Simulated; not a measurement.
Calculated with an electronic-structure code (gas phase, PBE0-D4/def2-TZVP geometries, no zero-point term in ΔE). CBS: MP2 limit from def2 TZ/QZ plus the TZ coupled-cluster correction, frozen cores. This one scheme is used for every species. Functionals use def2-TZVPP. B3LYP here is the variant with VWN-RPA as its local correlation; programs differ in this. Each species was taken in one conformer, which may not be the lowest.

Reaction (ligand exchange at a B–N bond): `CC(Cl)BN` + H₂S → `CC(Cl)BS` + NH₃

`CC(Cl)BN`:

Cartesian coordinates in Å:
```
C -0.344 0.621 1.553
C -0.260 -0.411 0.453
Cl -1.864 -1.234 0.261
B 0.028 0.168 -0.991
N 0.981 -0.410 -1.815
H -0.641 0.172 2.504
H 0.636 1.091 1.688
H -1.062 1.402 1.299
H 0.425 -1.214 0.735
H -0.582 1.121 -1.380
H 1.163 -0.087 -2.750
H 1.521 -1.219 -1.557
```

H₂S:

Cartesian coordinates in Å:
```
S -0.158 -0.568 0.192
H -0.347 0.666 0.684
H 0.505 -0.098 -0.875
```

`CC(Cl)BS`:

```xyz
11

C    -0.250    0.563    1.114
C    -0.210   -0.681    0.265
Cl   -1.887   -1.123   -0.273
B     0.515   -0.667   -1.135
S     1.048    0.778   -2.013
H    -0.845    0.407    2.015
H    -0.684    1.406    0.572
H     0.766    0.832    1.417
H     0.122   -1.537    0.855
H     0.730   -1.698   -1.694
H     0.694    1.721   -1.121
```

NH₃:

Z-matrix (Å, degrees):
```
N
H 1 1.013
H 1 1.013 2 107.1
H 1 1.013 2 107.1 3 -114.5
```

CCSD(T)/CBS gives +11.0 kcal/mol.

Problem. Another level gave +11.4 kcal/mol. Which?
A. PBE0/def2-TZVPP
B. PBE-D4/def2-TZVPP
C. HF/def2-TZVPP
D. B3LYP/def2-TZVPP

Solution. A. PBE0 11.4, B3LYP 13.3, PBE-D4 10.0, HF/def2-TZVPP 15.0 kcal/mol.

Largest T1 diagnostic among the species: 0.012.

The D4 term adds −1.3 kcal/mol with B3LYP and −0.7 kcal/mol with PBE0; it sums over pairs of atoms, weighted by their polarisabilities, and B3LYP, whose exchange is more repulsive, gets the larger term. In def2-TZVPP, CCSD(T) changes the Hartree–Fock value by −3.7 kcal/mol (the triples alone add −0.9 kcal/mol) and MP2 changes it by −4.6 kcal/mol.

CCSD(T)/CBS has its own doubt, a few kJ/mol and more with outer-core shells, so smaller differences from it don't rank the levels.

Wall-clock times of runs on species here (3 to 12 atoms): PBE0-D4/def2-TZVPP single point (4 runs), 0.25 to 2.9 s each; PBE-D4/def2-TZVPP single point (4 runs), 0.2 to 2.6 s each; PBE0-D4/def2-TZVP vibrational analysis (3 runs), 2.9 s to 2.8 min each; PBE0-D4/def2-TZVP relaxation (4 runs), 0.6 to 30 s each; CCSD(T)/def2-TZVPP single point (4 runs), 0.3 s to 2.7 min each. They ran on 2 to 4 threads of various AMD EPYC, Arm Neoverse and Intel Xeon processors (where recorded). Some hosts were shared, and the program was a development build.
